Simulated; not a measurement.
Reactions of C$_{2}$H$_{7}$FO$_{2}$Si$_{2}$ (`O[SiH](O)C=C[SiH2]F`).

Program: an electronic-structure code. Geometries: PBE0-D4/def2-TZVP. ΔE: electronic, gas phase. CBS: MP2 limit from def2 TZ/QZ plus the TZ coupled-cluster correction, frozen cores. This one scheme is used for every species. Double bonds are as drawn, so ΔE can hold a change between cis and trans. For Ga outer-core shells are correlated without core-valence functions, which leaves a few kJ/mol of doubt a bond. Scalar relativity is left out up to krypton. Each species was taken in one conformer, which may not be the lowest.

```csv
reaction,CCSD/CBS(def2) (eV),CCSD(T)/CBS(def2) (eV)
`O[SiH](O)/C=C\[SiH2]F` + `C=C(S)S` → `C=C(S)S[SiH2]F` + `C=C[SiH](O)O`,-0.63,-0.63
`O[SiH](O)/C=C\[SiH2]F` + SiH₄ → `O[SiH](O)/C=C/[SiH3]` + `F[SiH3]`,0.12,0.13
`O[SiH](O)/C=C\[SiH2]F` + `BN[SiH3]` → `BN([SiH3])[SiH2]F` + `C=C[SiH](O)O`,-0.60,-0.58
`O[SiH](O)/C=C\[SiH2]F` + `OBS` → `F[SiH2]OBS` + `C=C[SiH](O)O`,-1.12,-1.08
`O[SiH](O)/C=C\[SiH2]F` + `F[SiH2][SiH3]` → `O[SiH](O)[SiH3]` + `F[SiH2]/C=C\[SiH2]F`,0.14,0.14
`O[SiH](O)/C=C\[SiH2]F` + `[OH][GaH2]` → `[OH][GaH][SiH2]F` + `C=C[SiH](O)O`,-0.04,-0.02
`O[SiH](O)/C=C\[SiH2]F` + `OCF` → `FCO[SiH2]F` + `C=C[SiH](O)O`,-1.07,-1.03
`O[SiH](O)/C=C\[SiH2]F` + `CC(=O)O` → `CC(=O)O[SiH2]F` + `C=C[SiH](O)O`,-1.00,-0.97
```

Largest T1 diagnostic: 0.015, for `[OH][GaH2]`.

Wall times of runs on species here: PBE0-D4/def2-TZVP vibrational analysis (14 runs), 7.5 s to 4.9 min each. They ran on 2 to 4 threads of various AMD EPYC and Arm Neoverse processors (where recorded), plus one NVIDIA H100 GPU for one of the runs. Some shared hosts and GPUs; development build.
